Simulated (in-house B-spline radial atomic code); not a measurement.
A calculation on Md5+ (with a hole in an inner shell): its settings, and results tabulated from the run. Computed with an all-electron radial atomic-structure program (B-spline basis): Dirac-Hartree-Fock, average of the jj configuration, Fermi nucleus of rms radius 5.89206 fm.

In the input, a minus or plus after the letter marks the j = l - 1/2 or j = l + 1/2 subshell.

Command:
```bash
python run_scf.py task.json out
```
Settings (nuclear radius in fm, mass in u):
```
Z                101
configuration    1s2 2s2 2p6 3s2 3p6 3d10 4s2 4p6 4d10 4f14 5s2 5p6 5d10 5f11 6s2 6p-1 6p+4
hamiltonian      dirac
method           hf
spin_polarised   False
nucleus          fermi
rms_radius       5.89206
atomic_mass      258.09843
speed_of_light   137.035999084
```

Output (hartree, bohr):
```
 radial grid: 70 intervals, B-splines of order 8, outer radius 33.6842 bohr

 iter        energy (Eh)    residual
    1      -35754.098368    2.51e+00
    2      -35775.496391    6.96e-01
    3      -35785.901833    2.18e-01
    4      -35786.590138    7.51e-02
    5      -35786.661018    1.81e-02
    6      -35786.668881    7.18e-03
    7      -35786.669768    1.16e-03
    8      -35786.669823    2.93e-04
    9      -35786.669825    9.60e-06
   10      -35786.669825    1.61e-06
   11      -35786.669825    2.65e-08

 total energy                    -35786.66982
 kinetic                           46355.6772
 electron-nucleus                 -94536.9347
 electron-electron                 12394.5877

 first-order corrections (not in the total)
   Gaunt                            59.3950
   retardation                      -6.1806
   frequency dependence             -1.5817
   self-energy                      51.5586
   Uehling                         -15.0217
   Wichmann-Kroll                    0.8804
   recoil                            0.0409

 orbital      occ     eigenvalue          <r>       <r^2>       <1/r>     <1/r^3>     <1/r^2>       r_max    small
 1s1/2      2.000     -5392.5763    0.0118112 0.000198891     146.357           -       63549     0.00678  1.59e-01
 2s1/2      2.000     -1054.4061    0.0486394  0.00287998     37.8737           -       11072     0.04181  3.82e-02
 2p1/2      2.000     -1019.4881    0.0388311  0.00193993     37.8885           -     3679.95     0.02897  3.85e-02
 2p3/2      4.000      -792.9656    0.0503309  0.00309201      25.403     49771.6     889.939     0.03911  3.11e-02
 3s1/2      2.000      -279.0952     0.127252   0.0187126     13.6085           -     2662.35      0.1187  1.33e-02
 3p1/2      2.000      -263.0709      0.11891   0.0166516     13.5223           -     927.477      0.1093  1.33e-02
 3p3/2      4.000      -209.1556     0.139385   0.0226363     10.2166     12907.9     228.696      0.1291  1.11e-02
 3d3/2      4.000      -184.4846     0.119697   0.0168273     10.0986     2307.37     129.182     0.09863  1.10e-02
 3d5/2      6.000      -174.2769     0.125567   0.0183913     9.50215     1674.65     111.141      0.1038  1.05e-02
 4s1/2      2.000       -78.3967       0.2744   0.0851536     5.82243           -     746.092      0.2633  4.98e-03
 4p1/2      2.000       -70.8982     0.271398   0.0839936     5.71422           -     258.526      0.2586  4.88e-03
 4p3/2      4.000       -56.0362     0.309184    0.108659     4.61467     3607.65     65.8032      0.2952  4.11e-03
 4d3/2      4.000       -44.2811     0.302852    0.105661     4.43487     618.975     35.9903      0.2821  3.87e-03
 4d5/2      6.000       -41.6442     0.313797      0.1132     4.22458     436.126     31.0685      0.2923  3.69e-03
 4f5/2      6.000       -26.1600     0.296492    0.102006     3.97662     112.791     19.0324      0.2439  3.32e-03
 4f7/2      8.000       -25.4326     0.301705    0.105467     3.89798     104.232     18.2014      0.2483  3.24e-03
 5s1/2      2.000       -20.5915     0.560245    0.350848      2.6161           -     201.365      0.5362  1.69e-03
 5p1/2      2.000       -17.3913     0.577628    0.374753     2.50123           -     66.9865      0.5471  1.59e-03
 5p3/2      4.000       -13.5538     0.654486    0.480644     2.09534      905.28       17.37      0.6183  1.31e-03
 5d3/2      4.000        -8.7938     0.713212    0.577077     1.87841      133.98     8.56931      0.6532  1.09e-03
 5d5/2      6.000        -8.2153     0.741099    0.623038      1.7919     92.1318     7.34831      0.6764  1.02e-03
 5f5/2      4.714        -2.9142     0.958849     1.08315     1.35863     14.7657     3.13949      0.7831  6.21e-04
 5f7/2      6.286        -2.8352     0.984134     1.14191     1.32135     13.2384     2.94682      0.7997  5.91e-04
 6s1/2      2.000        -4.9469      1.20713     1.62501     1.12117           -     43.5679       1.116  4.40e-04
 6p1/2      1.000        -3.9223      1.30259     1.89797     1.03072           -     13.5263       1.192  3.83e-04
 6p3/2      4.000        -3.1390      1.51238     2.55195    0.854598       157.8     3.28434       1.376  2.80e-04
```

Cost of the run: 1.7 s on 1 thread of Arm Neoverse V1, with other jobs on the host.

For the Dirac Hamiltonian the kinetic term is c α·p + (β - 1)c².
